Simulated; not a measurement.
Values are calculated unless marked as measured or tabulated.
All-electron atom: Eu3+ in [Xe] 4f6 (the NIST ground configuration).

Code: a radial shooting solver on a logarithmic mesh with Libxc functionals. Model: Dirac Kohn-Sham, BLYP, spin-unpolarised, spherical densities, point nucleus; open shells fill j = l - 1/2 first.

Energy parts (eV):
total: -295285.21
kinetic: 321146.26
electron-nucleus: -722812.18
Hartree: 112994.61
exchange-correlation: -6613.89

Orbitals (lengths in bohr, moments of r in powers of bohr):
orbital  occ.  eigenvalue (eV)      <r>
1s1/2       2        -48358.34  0.02231
2s1/2       2        -7963.112  0.09458
2p1/2       2        -7556.085  0.07906
2p3/2       4        -6907.823  0.08580
3s1/2       2        -1776.881   0.2492
3p1/2       2        -1601.168   0.2388
3p3/2       4        -1469.067   0.2517
3d3/2       4        -1165.023   0.2236
3d5/2       6        -1136.283   0.2276
4s1/2       2        -377.7389   0.5654
4p1/2       2        -309.8531   0.5783
4p3/2       4        -280.5629   0.6074
4d3/2       4        -168.7808   0.6458
4d5/2       6        -163.5069   0.6562
4f5/2       6         -33.0594   0.8750
4f7/2       0         -32.3830   0.8858
5s1/2       2         -72.5309    1.350
5p1/2       2         -53.6221    1.501
5p3/2       4         -49.4050    1.586

The highest occupied level is 4f5/2 at -33.059 eV. Summed over all electrons, <r^2> = 35.83 bohr^2, which gives a Langevin (diamagnetic) susceptibility term of -28.4 x 10^-6 cm^3/mol.

Run time: the run behind this took 0.17 s on one thread (processor not recorded).
